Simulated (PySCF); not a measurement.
**Finite-field polarisability of In⁺ (indium, charge +1)**

[Kr] 4d10 5s2, closed-shell 1S. Calculation: PySCF 2.14, in x2c-QZVPPall with one added diffuse shell each of s, p, d, f type (14s10p8d5f1g, 128 functions); scalar relativity by spin-free X2C-1e. Frozen: [Kr] 4d10. Energy changes in a uniform field (μhartree):

```csv
axis,F (au),HF,MP2,CCSD,CCSD(T)
x,0.0026,-100.081,-96.909,-94.495,-94.495
x,0.0052,-400.407,-387.721,-378.074,-378.074
```

Q: Derive α along x at CCSD(T) from the two fields.

A: With ΔE = −αF²/2 − γF⁴/24, α = −(16 ΔE(F) − ΔE(2F))/(6F²) = 27.95 bohr³.

Q: And the mean polarisability at each level?

A: HF 29.61, MP2 28.67, CCSD 27.95, CCSD(T) 27.95 bohr³.
